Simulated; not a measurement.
Computed with an electronic-structure code on PBE0-D4/def2-TZVP structures; ΔE is electronic, products minus reactants. CCSD(T)/CBS adds triple-zeta CCSD(T) − MP2 to the extrapolated MP2 energy (def2 sets, frozen cores). This one scheme is used for every species. DFT in def2-TZVPP. Each species was taken in one conformer, which may not be the lowest.

`CS/C(C)=C/C(C)=O` + `OB(O)O` → `CC1=CC(C)=[O+][B-](O)(O)O1` + CH₃SH  (substitution at a C–S bond)

`CS/C(C)=C/C(C)=O`:

Z-matrix (Å, degrees):
```
C
S 1 1.789
H 1 1.090 2 106.0
H 1 1.091 2 111.2 3 118.4
H 1 1.091 2 111.2 3 -118.4
C 2 1.731 1 104.6 3 180.0
C 6 1.350 2 124.0 1 0.1
C 6 1.496 2 111.2 1 -179.9
C 7 1.464 6 124.3 2 180.0
H 7 1.083 6 119.8 2 -0.0
H 8 1.091 6 110.3 2 121.4
H 8 1.091 6 110.3 2 -121.8
H 8 1.092 6 111.1 2 -0.2
C 9 1.510 7 115.1 6 -179.8
O 9 1.217 7 124.1 6 0.2
H 14 1.088 9 109.8 7 179.9
H 14 1.094 9 110.3 7 -59.2
H 14 1.094 9 110.3 7 58.9
```

`OB(O)O`:

Z-matrix (Å, degrees):
```
B
O 1 1.366
O 1 1.366 2 120.0
O 1 1.366 2 120.0 3 180.0
H 2 0.960 1 112.2 3 -0.0
H 3 0.960 1 112.2 2 180.0
H 4 0.960 1 112.2 2 0.0
```

`CC1=CC(C)=[O+][B-](O)(O)O1`:

Z-matrix (Å, degrees):
```
C
C 1 1.487
H 1 1.088 2 112.1
H 1 1.093 2 108.7 3 121.1
H 1 1.092 2 109.5 3 -122.2
O 2 1.276 1 115.7 3 173.9
C 2 1.389 1 122.3 3 -4.6
B 6 1.547 2 122.0 1 165.8
C 7 1.389 2 118.2 1 171.8
H 7 1.079 2 120.7 1 -1.4
O 8 1.404 6 108.2 2 -82.7
O 8 1.547 6 104.2 2 32.2
O 8 1.402 6 110.5 2 151.0
C 9 1.487 7 122.3 2 -171.7
H 11 0.958 8 110.1 6 -123.9
H 13 0.957 8 113.5 6 -57.5
H 14 1.093 9 108.7 7 -116.8
H 14 1.092 9 109.5 7 126.6
H 14 1.088 9 112.1 7 4.4
```

CH₃SH:

Cartesian coordinates in Å:
```
C 0.344 -0.345 0.060
S -1.328 0.334 0.139
H 0.709 -0.392 -0.965
H 0.277 -1.361 0.452
H 1.036 0.221 0.682
H -1.039 1.542 -0.368
```

```csv
level,ΔE (kJ/mol)
ωB97M-V,-1.4
CCSD(T)/def2-TZVPP,5.7
SCS-MP2/def2-QZVPP,22.0
MP2/CBS(def2),24.4
```

Problem. What does CCSD(T)/CBS give? (Estimate.)

Solution. The calculation gave: +12.7 kJ/mol. The listed levels differ from it by -14.1, -7.0, 9.3, 11.7 kJ/mol.

Largest T1 diagnostic among the species: 0.016.

From PBE to PBE0 (25 % exact exchange), in def2-TZVPP and without D4, ΔE moves by −5.2 kJ/mol. In def2-TZVPP, CCSD(T) changes the Hartree–Fock value by +6.2 kJ/mol (the triples alone add +0.2 kJ/mol) and MP2 changes it by +17.9 kJ/mol.

CCSD(T)/CBS has its own doubt, a few kJ/mol and more with outer-core shells, so smaller differences from it don't rank the levels.

Wall times of runs on species here (6 to 19 atoms): PBE0-D4/def2-TZVPP single point (4 runs), 0.35 to 13 s each on 2 to 5 threads, plus one NVIDIA H100 GPU for 2 of the runs; PBE0-D4/def2-TZVP vibrational analysis, 7.5 s on 4 threads; CCSD(T)/def2-TZVPP single point (4 runs), 1.4 to 55 s each on 2 to 5 threads, plus one NVIDIA H100 GPU for 3 of the runs; PBE0-D4/def2-TZVP relaxation (4 runs), 2.7 to 55 s each on 2 to 5 threads, plus one NVIDIA H100 GPU for 2 of the runs. They ran on AMD EPYC 7R13 or Intel Xeon 6975P-C. The hosts and some GPUs were shared, and the program was a development build.
